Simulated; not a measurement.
Consider the ligand exchange at the Si–O bond: `C=C[Si](N)(Cl)O[SiH3]` + `[SiH3][NH][GeH3]` → `[SiH3][N]([SiH3])[GeH3]` + `C=C[Si](N)(O)Cl`.

Gas-phase electronic energies from the program, PBE0-D4/def2-TZVP geometries. CCSD(T)/CBS adds triple-zeta CCSD(T) − MP2 to the extrapolated MP2 energy (def2 sets, frozen cores). DFT in def2-TZVPP. B3LYP here is the variant with VWN-RPA as its local correlation; programs differ in this. For Ge outer-core shells are correlated without core-valence functions, which leaves a few kJ/mol of doubt a bond. Scalar relativity is left out up to krypton. One conformer a species, not always the lowest.

`C=C[Si](N)(Cl)O[SiH3]`:

Z-matrix (Å, degrees):
```
Si
C 1 1.841
Cl 1 2.063 2 111.6
N 1 1.695 2 110.9 3 -116.2
O 1 1.630 2 107.0 3 116.7
C 2 1.330 1 123.0 3 -118.6
H 2 1.088 1 118.2 3 62.0
H 4 1.006 1 121.5 2 -52.5
H 4 1.006 1 121.7 2 152.1
Si 5 1.639 1 142.3 2 -156.9
H 6 1.086 2 121.4 1 0.7
H 6 1.086 2 122.1 1 -179.4
H 10 1.487 5 110.5 1 -45.1
H 10 1.484 5 107.6 1 -164.5
H 10 1.484 5 110.4 1 75.9
```

`[SiH3][NH][GeH3]`:

```xyz
10

Si    0.503    1.327    0.702
N     0.234    0.225   -0.588
Ge   -0.617   -1.403   -0.511
H    -0.553    1.083    1.719
H     0.422    2.730    0.210
H     1.828    1.175    1.371
H     0.755    0.379   -1.439
H    -1.601   -1.329    0.664
H     0.381   -2.558   -0.286
H    -1.352   -1.630   -1.843
```

`[SiH3][N]([SiH3])[GeH3]`:

Z-matrix (Å, degrees):
```
Si
N 1 1.728
H 1 1.490 2 112.2
H 1 1.486 2 108.7 3 120.3
H 1 1.489 2 110.2 3 -119.4
Si 2 1.728 1 124.1 3 -105.9
Ge 2 1.858 1 118.0 3 70.0
H 6 1.485 2 109.8 1 -28.4
H 6 1.490 2 112.6 1 92.6
H 6 1.489 2 108.7 1 -148.5
H 7 1.537 2 108.4 1 -137.7
H 7 1.537 2 109.6 1 102.0
H 7 1.537 2 107.2 1 -18.0
```

`C=C[Si](N)(O)Cl`:

Cartesian coordinates in Å:
```
C 1.263 1.211 0.835
C 0.650 1.041 -0.334
Si -0.543 -0.334 -0.655
N -1.094 -0.944 0.838
O 0.066 -1.568 -1.542
Cl -2.030 0.418 -1.867
H 1.968 2.020 1.006
H 1.082 0.543 1.673
H 0.869 1.735 -1.143
H -1.607 -1.812 0.840
H -1.465 -0.309 1.527
H 0.842 -2.000 -1.179
```

```tsv
level	ΔE (kJ/mol)
PBE-D4	41.1
B3LYP	57.0
SCS-MP2/def2-QZVPP	50.3
CCSD/CBS(def2)	50.3
```

What does CCSD(T)/CBS give? (Best estimate.)

The program gave: +46.9 kJ/mol. The listed levels differ from it by -5.8, 10.1, 3.4, 3.4 kJ/mol.

Largest T1 diagnostic among the species: 0.012.

In def2-TZVPP, CCSD(T) changes the Hartree–Fock value by −21.9 kJ/mol (the triples alone add −3.5 kJ/mol) and MP2 changes it by −23.1 kJ/mol. The D4 term adds −4.5 kJ/mol with B3LYP and −1.9 kJ/mol with PBE0; it sums over pairs of atoms, weighted by their polarisabilities, and B3LYP, whose exchange is more repulsive, gets the larger term.

CCSD(T)/CBS has its own doubt, a few kJ/mol and more with outer-core shells, so smaller differences from it don't rank the levels.

Wall-clock times of runs on species here (10 to 15 atoms): PBE-D4/def2-TZVPP single point (4 runs), 3.2 to 6 s each on 2 to 4 threads, plus one NVIDIA H100 GPU for 2 of the runs; PBE0-D4/def2-TZVPP single point (4 runs), 2.6 to 6 s each on 2 to 4 threads, plus one NVIDIA H100 GPU for 2 of the runs; MP2/def2-QZVPP single point (4 runs), 4.1 to 39 s each on 2 to 4 threads, plus one NVIDIA H100 GPU for 2 of the runs; CCSD(T)/def2-TZVPP single point (4 runs), 5.5 s to 5.2 min each on 2 to 4 threads, plus one NVIDIA H100 GPU for 2 of the runs; PBE0-D4/def2-TZVP relaxation (4 runs), 20 s to 2.7 min each on 2 to 4 threads, plus one NVIDIA H100 GPU for 2 of the runs; PBE0-D4/def2-TZVP vibrational analysis (2 runs), 2.2 to 4 min each on 2 to 4 threads. They ran on AMD EPYC 7R13 or Arm Neoverse V1 (where recorded). Some hosts and some GPUs were shared with other jobs. The program was a development build.
